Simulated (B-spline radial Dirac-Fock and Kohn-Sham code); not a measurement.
# Relativistic shifts of the levels of Np²⁷⁺

System: the Np²⁷⁺ ion in the configuration [Kr] 4d10 4f14 5s2 5p4.

Both columns are ΔSCF binding energies of the configuration average from a radial atomic solver: non-relativistic Hartree-Fock with a point nucleus, and Dirac-Fock with a finite nucleus and the Coulomb interaction alone, averaged over the two j levels with weights 2j+1.

| shell | Hartree-Fock (eV) | Dirac-Fock (eV) | shift (eV) | shift (%) |
| --- | --- | --- | --- | --- |
| 1s | 104076.7 | 120180.3 | +16103.58 | +15.47 |
| 2s | 18824.8 | 23283.9 | +4459.11 | +23.69 |
| 2p | 18218.0 | 19760.6 | +1542.53 | +8.47 |
| 3s | 5341.4 | 6498.1 | +1156.73 | +21.66 |
| 3p | 5045.1 | 5493.8 | +448.68 | +8.89 |
| 3d | 4498.6 | 4476.2 | -22.35 | -0.50 |
| 4s | 1892.3 | 2216.5 | +324.19 | +17.13 |
| 4d | 1495.6 | 1490.8 | -4.81 | -0.32 |
| 4f | 1141.0 | 1107.7 | -33.33 | -2.92 |
| 5s | 877.2 | 976.4 | +99.26 | +11.32 |
| 5p | 816.7 | 854.1 | +37.47 | +4.59 |

Relativity binds 1s, 2s, 2p, 3s, 3p, 4s, 5s, 5p more strongly, among those listed most of all 2s in relative terms, and 3d, 4d, 4f more weakly, because the contracted s and p shells screen the nucleus better.

Values without a named source are computed, but for edge energies of neutral atoms, which are taken from tables.
